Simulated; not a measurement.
Species: Re. Configuration: [Xe] 4f14 5d5 6s2.

Calculated with a radial shooting solver on a logarithmic mesh with Libxc functionals: scalar-relativistic Kohn-Sham, LDA (Slater exchange, VWN5 correlation), spin-polarised, spherical densities, point nucleus; open shells are filled with parallel spins first (spin-orbit coupling, left out, can overturn this in heavy ions).

Energy parts (hartree):
total: -16682.7552
kinetic: 18434.9159
electron-nucleus: -41309.5543
Hartree: 6512.8286
exchange-correlation: -320.9454

Orbitals (lengths in bohr, moments of r in powers of bohr):
orbital	occ.	eigenvalue (hartree)	<r^2>
1s up	1	-2631.523	0.0004483
1s down	1	-2631.523	0.0004483
2s up	1	-456.2900	0.006882
2s down	1	-456.2818	0.006882
2p up	3	-398.3273	0.005711
2p down	3	-398.3204	0.005711
3s up	1	-105.6103	0.04464
3s down	1	-105.6066	0.04463
3p up	3	-88.52303	0.04545
3p down	3	-88.51909	0.04545
3d up	5	-69.12572	0.03766
3d down	5	-69.11975	0.03766
4s up	1	-22.00559	0.2194
4s down	1	-21.99739	0.2194
4p up	3	-16.39894	0.2501
4p down	3	-16.39067	0.2500
4d up	5	-9.36657	0.2901
4d down	5	-9.35648	0.2897
5s up	1	-3.16110	1.210
5s down	1	-3.09072	1.195
5p up	3	-1.76253	1.665
5p down	3	-1.67368	1.643
4f up	7	-1.55846	0.4229
4f down	7	-1.54026	0.4157
6s up	1	-0.24800	10.13
5d up	5	-0.23910	4.350
6s down	1	-0.18972	11.92
5d down	0	-0.14153	5.125

The highest occupied level is 6s down at -5.163 eV. Spin moment in Bohr magnetons: 5. Summed over all electrons, <r^2> = 67.62 bohr^2, which gives a Langevin (diamagnetic) susceptibility term of -53.6 x 10^-6 cm^3/mol. For comparison, the ionisation energy in NIST's Atomic Spectra Database is 7.834 eV (measured). In exact Kohn-Sham theory the highest level is minus the ionisation energy, but local and semilocal functionals leave it too shallow, through self-interaction and a potential that decays too fast; potentials with the right tail come closer.

The calculation behind this took 0.41 s (wall time) on one thread (processor not recorded).
